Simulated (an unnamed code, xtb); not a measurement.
# Relative energy of two structures of CH3BFSn

Structure X is a doublet given by its coordinates and structure Y is a doublet given by its coordinates. Both are isolated molecules in the gas phase, relaxed with PBE0-D3(BJ)/def2-SVP.

X (Å):

```json
{"atom": "C", "x (Å)": "-1.0355", "y (Å)": "-0.3803", "z (Å)": "0.2071"}
{"atom": "B", "x (Å)": "0.2461", "y (Å)": "0.5944", "z (Å)": "-2.5876"}
{"atom": "F", "x (Å)": "1.1433", "y (Å)": "0.4367", "z (Å)": "-3.4855"}
{"atom": "Sn", "x (Å)": "-1.4539", "y (Å)": "1.2168", "z (Å)": "-1.2940"}
{"atom": "H", "x (Å)": "-1.1202", "y (Å)": "-1.3819", "z (Å)": "-0.2378"}
{"atom": "H", "x (Å)": "-0.0355", "y (Å)": "-0.2649", "z (Å)": "0.6485"}
{"atom": "H", "x (Å)": "-1.7892", "y (Å)": "-0.2782", "z (Å)": "1.0008"}
```

Close contacts (Å): C1–Sn4 2.23, B2–F3 1.28, B2–Sn4 2.23, C1–H5 1.10, C1–H6 1.10, C1–H7 1.10.

Y (Å):

```xyz
7

C    -0.8628    0.5606   -1.0723
B    -0.1481   -0.7780   -0.9092
F    -0.8355   -1.8725   -0.5501
Sn   -0.6782    1.3962    1.0140
H    -0.3114    1.3146   -1.6602
H    -1.9332    0.5639   -1.3254
H     1.0536   -0.9136   -1.0215
```

Close contacts (Å): C1–B2 1.53, C1–Sn4 2.26, B2–F3 1.34, C1–H5 1.10, C1–H6 1.10, B2–H7 1.21.

**Question.** Estimate E(Y) − E(X) at the level CCSD(T)/def2-SVP.

**Answer.** Calculated at CCSD(T)/def2-SVP: E(Y) − E(X) = −1.499 eV, so structure Y lies lower.

The same difference at several levels:

| level | geometry | E(Y) − E(X) (eV) | departure from the last row (eV) | job, with rough time for the two |
| --- | --- | --- | --- | --- |
| PBE0-D3(BJ)/def2-SVP | PBE0-D3(BJ)/def2-SVP | −1.446 | +0.054 | optimisation, 3 min |
| HF/def2-SVP | PBE0-D3(BJ)/def2-SVP | −1.861 | −0.361 | part of the CCSD(T) run |
| MP2/def2-SVP | PBE0-D3(BJ)/def2-SVP | −1.610 | −0.110 | part of the CCSD(T) run |
| CCSD(T)/def2-SVP | PBE0-D3(BJ)/def2-SVP | −1.499 |  | single point, 46 s |

The levels shown agree on the order. The largest departure from CCSD(T)/def2-SVP is that of HF/def2-SVP, 0.361 eV. Levels run at GFN2-xTB geometries aren't shown.

With harmonic frequencies from PBE0-D3(BJ)/def2-SVP (ideal gas, rigid rotor, one conformer each, 298.15 K, 1 atm): on the last row, ΔE + ΔZPE = −1.486, ΔH = −1.516, ΔG = −1.443 eV.

Open shells are spin-unrestricted. The correlated steps freeze 7 core orbitals; the filled d shell of Sn is correlated, in a basis made for valence electrons. Atoms past krypton carry core potentials in the def2 sets and no spin–orbit term is included. Mirror images aren't counted in ΔG. Run with the unnamed code; the last row on 2 threads of Arm Neoverse V2 on a shared host.
